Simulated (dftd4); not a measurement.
C4F5, charge +1, singlet, at a GFN2-xTB geometry (a state made from the parent by changing its charge); D4 for hf (dftd4 4.2.0).

The dftd4 input:
```
$ dftd4 mol.xyz --func hf --charge 1 --json dftd4.json --noedisp --property

# file mol.xyz
9

F      2.74319844     0.80424423     0.24597175
C      1.89924300    -0.14719018     0.45865476
F      2.36405156    -1.08724520     1.20896925
C      0.64006218    -0.09860538     0.05832470
C     -0.52668321    -0.19666362    -0.59364375
F     -0.63406909    -0.77543006    -1.77271807
C     -1.74391453     0.32039394    -0.05729816
F     -2.85123199     0.23536623    -0.66027478
F     -1.80108722     0.90444162     1.06736016
```

What does dftd4 print? Leave out banner, timings and long lists.


```
                    ____  _____ _____     ____  _  _
      -------------|  _ \|  ___|_   _|---|  _ \| || |------------
     |             | | | | |_    | | ___ | | | | || |_           |
     |             | |_| |  _|   | ||___|| |_| |__   _|          |
     |             |____/|_|     |_|     |____/   |_|            |
     |             ===================================           |
     |            E. Caldeweyher, S. Ehlert & S. Grimme          |
     |          Mulliken Center for Theoretical Chemistry        |
     |                    University of Bonn                     |
      -----------------------------------------------------------

Rational (Becke-Johnson) damping: hf-D4-ATM
---------------------
  s6         1.0000
  s8         1.6168
  s9         1.0000
  a1         0.4496
  a2         3.3574
 alp        16.0000
--------------------

Atomic data, radii in Ångström:
------------------------------------------------------
   Z          R(cov)      r4/r2   hardness         EN
------------------------------------------------------
   9 F        0.8533     1.2638     0.6693     3.9800
   6 C        1.0000     1.6431     0.4220     2.5500
------------------------------------------------------

Atomic reference systems (in atomic units):
----------------------------------------------------------------------------
   Z        #      CN     q+Z       C6(AA)   #      CN     q+Z       C6(AA)
----------------------------------------------------------------------------
   9 F      1  0.0000  9.0000       9.7374   2  0.7408  8.7523      11.7796
   6 C      1  0.0000  6.0000      49.3833   2  0.9189  5.8288      52.1688
            3  1.9079  5.8579      35.6972   4  2.8312  5.7775      35.8445
            5  3.7487  5.7435      28.6317   6  2.9183  5.8956      32.2504
            7  0.8556  6.2103      25.6194
----------------------------------------------------------------------------

Atomic properties (in atomic units):
----------------------------------------------------------------------------
     #    Z              CN          q      C6(AA)        C8(AA)   alpha(0)
----------------------------------------------------------------------------
     1    9 F        0.7917     0.0098      9.3293      159.6352     3.5183
     2    6 C        2.5504     0.3385     22.5288      651.5735     7.7334
     3    9 F        0.7917     0.0098      9.3293      159.6352     3.5183
     4    6 C        1.9847     0.1106     28.8211      833.5576     8.6597
     5    6 C        2.7476     0.2194     24.6936      714.1805     8.1107
     6    9 F        0.7898    -0.0097      9.4946      162.4640     3.5494
     7    6 C        2.5647     0.3207     22.8354      660.4408     7.7870
     8    9 F        0.7904     0.0140      9.2942      159.0352     3.5117
     9    9 F        0.7904    -0.0131      9.5241      162.9689     3.5549
----------------------------------------------------------------------------

Molecular properties (in atomic units):
----------------------------------------
 molecular C6                1211.2852
 molecular C8               28374.0665
----------------------------------------

Dispersion energy:      -2.3842689596746E-02 Eh

[Info] JSON dump of results written to 'dftd4.json'
```
